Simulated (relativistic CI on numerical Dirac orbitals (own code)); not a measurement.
# Ra51+: q coefficients and field-shift factors

Computed by Dirac-Coulomb-Breit CI, separate exchange-only KLI orbitals for each configuration, derivatives by finite differences, unscaled Slater integrals, QED left out (own radial code, finite nucleus).

Configurations in the expansion (outside the closed core [Ar] 3d10): 4s2 4p6 4d, 4s2 4p6 4f, 4s2 4p5 4d2, 4s2 4p5 4d 4f, 4s 4p6 4d2, 4s 4p6 4d 4f. Double excitations out of closed p, d and f shells are left out; levels of such configurations are missing from the list, as are those of other unlisted configurations, and high levels can miss mixing partners.

With x = (α/α₀)² − 1 an excitation energy changes as ω = ω₀ + qx; K = 2q/ω₀ is the relative enhancement. Terms are leading LS components, so labels can repeat. The field-shift factor is F = δν/δ⟨r²⟩ for the transition from the lowest level.

Lowest level 4s2 4p6 4d 2D_3/2.

```tsv
Level	ω₀ (cm⁻¹)	q (cm⁻¹)	K	F (GHz/fm²)
4s2 4p6 4d 2D_5/2	388325	399800	2.06	22.9
4s2 4p5 4d2 4D°_3/2	1653969	105200	0.127	34.5
4s2 4p5 4d2 4D°_1/2	1666916	124700	0.15	36.8
4s2 4p5 4d2 4F°_5/2	1692047	110500	0.131	34.1
4s2 4p5 4d2 2G°_7/2	1705832	103000	0.121	31.4
4s2 4p5 4d2 2P°_3/2	1794491	118500	0.132	35.4
4s2 4p5 4d2 4D°_5/2	2010960	500000	0.497	55.7
4s2 4p5 4d2 4G°_9/2	2042261	500300	0.49	52.4
4s2 4p5 4d2 4F°_7/2	2050447	506100	0.494	55.1
4s2 4p5 4d2 4D°_3/2	2072919	508800	0.491	57.7
4s2 4p5 4d2 4P°_5/2	2077591	506300	0.487	56.7
4s2 4p5 4d2 2H°_11/2	2089457	502800	0.481	52.5
4s2 4p5 4d2 2G°_7/2	2097029	500200	0.477	56.7
4s2 4p5 4d2 2S°_1/2	2120306	504000	0.475	57.3
4s2 4p5 4d2 2F°_7/2	2146679	505600	0.471	59
4s2 4p5 4d2 4D°_5/2	2151255	502800	0.467	57.9
4s2 4p5 4d2 4S°_3/2	2165612	506900	0.468	59.2
4s2 4p5 4d2 2G°_9/2	2174454	504600	0.464	58.3
4s2 4p5 4d2 2F°_5/2	2218508	474200	0.428	65.6
4s2 4p5 4d2 2D°_3/2	2299083	546300	0.475	37.4
4s2 4p5 4d2 2P°_1/2	2369119	521900	0.441	46.5
4s2 4p6 4f 2F°_7/2	2429072	751200	0.619	78.9
4s2 4p5 4d2 4G°_11/2	2429195	892700	0.735	74.1
```

At this charge energies of transitions that change n are usually good to better than 1 %, and those within a shell (Δn = 0) to a few per cent.
